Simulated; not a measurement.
Neutral rutherfordium inside a hard spherical wall (all orbitals vanish at R), configuration held at [Rn] 5f14 6d2 7s2 and not refilled when levels cross. Calculated with a radial shooting solver on a logarithmic mesh with Libxc functionals: scalar-relativistic Kohn-Sham, PBE, spin-polarised, spherical densities, point nucleus; open shells are filled with parallel spins first (spin-orbit coupling, left out, can overturn this in heavy ions). Eigenvalues in eV for spin up, with the zero of energy where the potential of the charges vanishes at infinity; a dash marks a level that is unbound or too diffuse for the functional's potential to be trusted. A positive occupied level is held by the wall or, in an anion where self-interaction has pushed it up, behind a barrier. The pressure on the wall is -dE/dV.

R (bohr)  E (hartree)  kinetic (hartree)    e(6p)    e(5f)   e(7s)   e(6d)  e(7p, empty)  e(7d, empty)  pressure (GPa)
free      -38524.8073          48611.139  -33.546  -17.383  -6.228  -2.484        -1.361             -               0
15        -38524.8073          48611.139  -33.544  -17.381  -6.226  -2.483        -1.351         1.138        < 0.0001
12        -38524.8072          48611.140  -33.525  -17.362  -6.214  -2.467        -1.295         1.880         0.00228
7         -38524.7833          48611.306  -32.589  -16.393  -5.497  -1.642         0.391         8.065            1.23
6         -38524.7360          48611.575  -31.562  -15.315  -4.541  -0.674         2.283        12.593            5.11
3.5       -38523.3571          48617.632  -22.151   -4.838  12.351  11.296        30.789        59.685             398
3         -38521.6713          48624.885  -15.697    2.411  28.568  20.814        54.974        92.996            1350
2.5       -38517.0661          48644.118   -1.776   16.913  65.752  41.269        105.73        157.74            5700
2         -38501.9944          48702.862   35.002   49.488  162.46  93.411        226.86        301.80           31700
1.5       -38438.6228          48928.924   164.54   137.33  462.26  262.89        577.28        691.21          268000

Cost: 10 timed runs behind this took 0.59 to 1.1 s of wall time each (median 0.68 s), on one thread (processor not recorded).
